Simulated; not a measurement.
Computed with an electronic-structure code on PBE0-D4/def2-TZVP structures; ΔE is electronic, products minus reactants. CCSD(T)/CBS is the MP2 limit (def2-TZVPP, def2-QZVPP) plus CCSD(T) − MP2 in def2-TZVPP, frozen cores. Functionals use def2-TZVPP. B3LYP here is the variant with VWN-RPA as its local correlation; programs differ in this. For Ge outer-core shells are correlated without core-valence functions, which leaves a few kJ/mol of doubt a bond. Scalar relativity is left out up to krypton. Each species was taken in one conformer, which may not be the lowest.

`C/C=[N]\[GeH3]` + `BNC` → `B[N](C)[GeH3]` + `CC=N`  (ligand exchange at a Ge–N bond)

`C/C=[N]\[GeH3]`:

Cartesian coordinates in Å:
```
C 1.439 0.328 -0.339
C 0.300 1.177 0.132
N -0.888 0.854 0.402
Ge -1.518 -0.893 0.258
H 1.805 0.701 -1.300
H 2.273 0.406 0.365
H 1.167 -0.723 -0.449
H 0.564 2.240 0.253
H -0.761 -1.835 1.214
H -1.382 -1.419 -1.186
H -2.999 -0.836 0.650
```

`BNC`:

Cartesian coordinates in Å:
```
B -0.588 1.268 -0.171
N -0.019 0.193 0.488
C 0.448 -1.039 -0.104
H -0.727 1.212 -1.360
H -0.926 2.223 0.467
H 0.099 0.237 1.488
H 0.284 -0.999 -1.180
H 1.517 -1.191 0.076
H -0.089 -1.905 0.295
```

`B[N](C)[GeH3]`:

Cartesian coordinates in Å:
```
B -0.755 -1.469 -0.151
N -0.090 -0.250 -0.132
C 0.611 0.280 -1.289
Ge -0.040 0.821 1.389
H -1.316 -1.852 0.837
H -0.755 -2.120 -1.161
H 0.524 -0.417 -2.123
H 1.675 0.432 -1.076
H 0.194 1.244 -1.601
H 1.435 1.034 1.774
H -0.819 0.114 2.499
H -0.663 2.184 1.034
```

`CC=N`:

```xyz
8

C    -0.187    0.784    0.153
C     0.146   -0.665    0.294
N     0.367   -1.504   -0.624
H     0.558    1.396    0.671
H    -0.227    1.087   -0.896
H    -1.151    0.999    0.622
H     0.203   -1.037    1.323
H     0.290   -1.060   -1.542
```

(1) Is it downhill or uphill in electronic energy at CCSD(T)/CBS, and by how much? (Estimate.)

(2) What do these levels give: ωB97M-V, PBE0, B3LYP, HF/def2-TZVPP, CCSD/def2-TZVPP, HF/CBS(def2)? (Best estimate.)

Largest T1 diagnostic among the species: 0.013.

## Answers

(1) The calculation gave: Downhill: ΔE = -1.9 kcal/mol.

(2) The program gave: ωB97M-V -1.3, PBE0 -0.4, B3LYP -0.1, HF/def2-TZVPP -1.0, CCSD/def2-TZVPP -2.5, HF/CBS(def2) -1.0 kcal/mol.

In def2-TZVPP, CCSD(T) changes the Hartree–Fock value by −1.5 kcal/mol (the triples alone add −0.0 kcal/mol) and MP2 changes it by −1.4 kcal/mol.

Wall-clock times of runs on species here (8 to 12 atoms): PBE0-D4/def2-TZVPP single point (4 runs), 0.85 to 4.4 s each on 2 to 4 threads; MP2/def2-QZVPP single point (4 runs), 4 to 25 s each on 2 to 4 threads, plus one NVIDIA H100 GPU for one of the runs; CCSD(T)/def2-TZVPP single point (4 runs), 3.3 s to 3 min each on 2 to 4 threads, plus one NVIDIA H100 GPU for one of the runs; PBE0-D4/def2-TZVP vibrational analysis (3 runs), 28 to 63 s each on 2 to 4 threads, plus one NVIDIA H100 GPU for one of the runs. They ran on various AMD EPYC and Arm Neoverse processors (where recorded). Some hosts and some GPUs were shared, so the times are rough. The program was a development build.
